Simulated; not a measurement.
BeMe(NMe2) (C₃H₉BeN). The state is a singlet with charge 0. Geometry PBE-D4/def2-SVP.

Cartesian coordinates in Å:
```
Be 0.027 0.839 0.467
C 0.099 2.308 1.286
H -0.901 2.747 1.492
H 0.672 3.074 0.716
H 0.614 2.212 2.268
N -0.026 -0.487 -0.271
C -0.017 -0.599 -1.717
C -0.091 -1.774 0.395
H 0.856 -1.190 -2.089
H 0.034 0.401 -2.196
H -0.935 -1.106 -2.106
H -0.095 -1.654 1.499
H -1.013 -2.344 0.121
H 0.778 -2.427 0.136
```

LC-ωPBE has ω = 0.4 bohr⁻¹.

Q: Estimate the orbital energies around the gap (eV) with PBE-D4/def2-TZVP, PBE0-D4/def2-SVP, PBE0-D4/def2-TZVP, LC-ωPBE/def2-TZVP, ωB97M-V/def2-TZVP.

A: 
```csv
orbital,PBE-D4/def2-TZVP,PBE0-D4/def2-SVP,PBE0-D4/def2-TZVP,LC-ωPBE/def2-TZVP,ωB97M-V/def2-TZVP
HOMO−5,-9.00,-10.39,-10.49,-13.44,-12.88
HOMO−4,-8.98,-10.36,-10.46,-13.40,-12.84
HOMO−3,-8.76,-10.20,-10.19,-13.04,-12.54
HOMO−2,-7.99,-9.44,-9.42,-12.24,-11.79
HOMO−1,-6.95,-8.28,-8.33,-11.24,-10.69
HOMO,-4.92,-6.13,-6.16,-8.86,-8.46
LUMO,-0.53,0.59,0.07,1.54,0.87
LUMO+1,-0.29,0.65,0.55,2.64,2.06
LUMO+2,0.40,1.28,1.20,3.17,2.61
LUMO+3,0.86,2.25,1.64,3.64,2.98
LUMO+4,1.93,3.46,2.82,4.95,4.31
LUMO+5,2.01,3.63,2.87,4.99,4.37
```

Timing: 5 timed runs behind this (inputs of 14 atoms) needed 3.1 to 20 s of wall time each (median 5.5 s), on 2 threads of Arm Neoverse N1. Of these: PBE0-D4/def2-SVP single point, 3.1 s; wB97M-V/def2-TZVP single point, 20 s. Each time covers all that its run computed. The hosts were shared, and the program was a development build.
